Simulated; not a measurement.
Consider the ligand exchange at a W–C bond: `C[N]=[W]([CH3])(=[O])[N](C)C` + NH₃ → `C[N]=[W]([NH2])(=[O])[N](C)C` + CH₄.

Gas-phase electronic energies from the program, PBE0-D4/def2-TZVP geometries. CCSD(T)/CBS is the MP2 limit (def2-TZVPP, def2-QZVPP) plus CCSD(T) − MP2 in def2-TZVPP, frozen cores. This one scheme is used for every species. Functionals use def2-TZVPP. B3LYP here is the variant with VWN-RPA as its local correlation; programs differ in this. HSE06 is defined as in plane-wave codes. Elements past krypton have def2 core potentials. For W outer-core shells are correlated without core-valence functions, which leaves a few kJ/mol of doubt a bond. Each species was taken in one conformer, which may not be the lowest.

```json
{"level": "BLYP-D4", "ΔE (kcal/mol)": "-18.6", "difference from CCSD(T)/CBS": "-2.1"}
{"level": "B3LYP-D4", "ΔE (kcal/mol)": "-18.4", "difference from CCSD(T)/CBS": "-1.9"}
{"level": "r2SCANh-D4", "ΔE (kcal/mol)": "-18.1", "difference from CCSD(T)/CBS": "-1.6"}
{"level": "HSE06-D4", "ΔE (kcal/mol)": "-17.2", "difference from CCSD(T)/CBS": "-0.7"}
{"level": "ωB97M-V", "ΔE (kcal/mol)": "-17.3", "difference from CCSD(T)/CBS": "-0.8"}
{"level": "B2PLYP", "ΔE (kcal/mol)": "-18.1", "difference from CCSD(T)/CBS": "-1.6"}
{"level": "BLYP", "ΔE (kcal/mol)": "-18.6", "difference from CCSD(T)/CBS": "-2.1"}
{"level": "HF/def2-TZVPP", "ΔE (kcal/mol)": "-18.7", "difference from CCSD(T)/CBS": "-2.2"}
{"level": "CCSD(T)/def2-TZVPP", "ΔE (kcal/mol)": "-16.4", "difference from CCSD(T)/CBS": "0.1"}
{"level": "MP2/CBS(def2)", "ΔE (kcal/mol)": "-16.9", "difference from CCSD(T)/CBS": "-0.4"}
{"level": "CCSD(T)/CBS", "ΔE (kcal/mol)": "-16.5", "difference from CCSD(T)/CBS": "0"}
```

Largest T1 diagnostic among the species: 0.019.

In def2-TZVPP, CCSD(T) changes the Hartree–Fock value by +2.3 kcal/mol (the triples alone add +0.0 kcal/mol) and MP2 changes it by +1.9 kcal/mol. At CCSD(T), def2-SVP lies −2.5 kcal/mol from the extrapolated value and def2-TZVPP +0.1 kcal/mol.

CCSD(T)/CBS has its own doubt, a few kJ/mol and more with outer-core shells, so smaller differences from it don't rank the levels.

Wall-clock times of runs on species here (4 to 20 atoms): BLYP-D4/def2-TZVPP single point (4 runs), 0.25 to 5.5 s each on 2 to 4 threads, plus one NVIDIA H100 GPU for 2 of the runs; B97M-V/def2-TZVPP single point (4 runs), 1 to 8.5 s each on 2 to 4 threads, plus one NVIDIA H100 GPU for 2 of the runs; wB97M-V/def2-TZVPP single point (4 runs), 0.9 to 10 s each on 2 to 4 threads, plus one NVIDIA H100 GPU for 2 of the runs; CCSD(T)/def2-TZVPP single point (4 runs), 0.55 s to 2 min each on 2 to 4 threads, plus one NVIDIA H100 GPU for 2 of the runs. The processor was AMD EPYC 7R13 (where recorded). Some hosts and some GPUs were shared, so the times are rough. The program was a development build.
